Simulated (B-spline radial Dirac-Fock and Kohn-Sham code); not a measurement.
# Bh⁷⁸⁺: scattering cross sections and density moments

System: Bh⁷⁸⁺ in the configuration [Ar] 3d10 4s1 (predicted ground configuration).

Method: relativistic Hartree-Fock (Dirac-Fock) wave functions, averaged over the configuration. Computed with a radial atomic solver.

* Sum of ⟨r⟩: 2.639 bohr
* Sum of ⟨r²⟩: 0.3482 bohr²
* Sum of ⟨1/r⟩: 841.60 per bohr
* Langevin diamagnetic susceptibility: -0.276 × 10⁻⁶ cm³/mol
* Lamb shielding (α²/3)Σ⟨1/r⟩: 14940 ppm

Coherent scattering is the Thomson cross section weighted by f₀², without anomalous dispersion; incoherent scattering is Klein-Nishina weighted by S. The Lamb formula is the non-relativistic shielding expression. Electron correlation is left out. A dash stands where the photon energy is too low for the impulse approximation behind that column.

```
hν (keV)  coherent (b)  incoherent (b)  incoherent per electron (b)
       1         559.1               –                            –
       5         551.5               –                            –
      10         528.9               –                            –
      20         453.5               –                            –
      50         225.5           4.885                        0.168
     200         30.49           8.685                        0.299
     500         6.275           7.512                        0.259
    1000         1.752           5.838                        0.201
```

Incoherent scattering overtakes coherent scattering between 200 and 500 keV.
